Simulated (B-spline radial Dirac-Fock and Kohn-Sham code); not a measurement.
**Scattering functions of Pu²⁶⁺**

System: Pu²⁶⁺ in the configuration [Xe] 4f14.

Method: relativistic Hartree-Fock (Dirac-Fock) wave functions, averaged over the configuration. Computed with a B-spline atomic structure program. f₀ is the Fourier transform of the spherical electron density, S the Waller-Hartree incoherent function, and s = sin θ/λ.

| s (Å⁻¹) | f₀ | S |
| --- | --- | --- |
| 0 | 68.000 | 0.000 |
| 0.05 | 67.848 | 0.132 |
| 0.06 | 67.781 | 0.190 |
| 0.08 | 67.612 | 0.336 |
| 0.1 | 67.396 | 0.522 |
| 0.12 | 67.133 | 0.745 |
| 0.15 | 66.655 | 1.146 |
| 0.19 | 65.866 | 1.793 |
| 0.24 | 64.657 | 2.755 |
| 0.29 | 63.227 | 3.847 |
| 0.36 | 60.915 | 5.524 |
| 0.45 | 57.552 | 7.810 |
| 0.56 | 53.122 | 10.652 |
| 0.7 | 47.440 | 14.208 |
| 0.87 | 41.065 | 18.291 |
| 1.09 | 34.150 | 22.921 |
| 1.35 | 27.839 | 27.421 |
| 1.68 | 22.052 | 32.275 |
| 2.09 | 17.426 | 37.587 |
| 2.6 | 14.219 | 43.261 |
| 3.24 | 11.699 | 48.637 |
| 4.03 | 9.036 | 53.021 |
| 5.01 | 6.605 | 56.625 |

f₀ starts at the number of electrons, 68, and has fallen to half at s ≈ 1.10 Å⁻¹. The sum of ⟨r²⟩ over the electrons is 8.273 bohr².
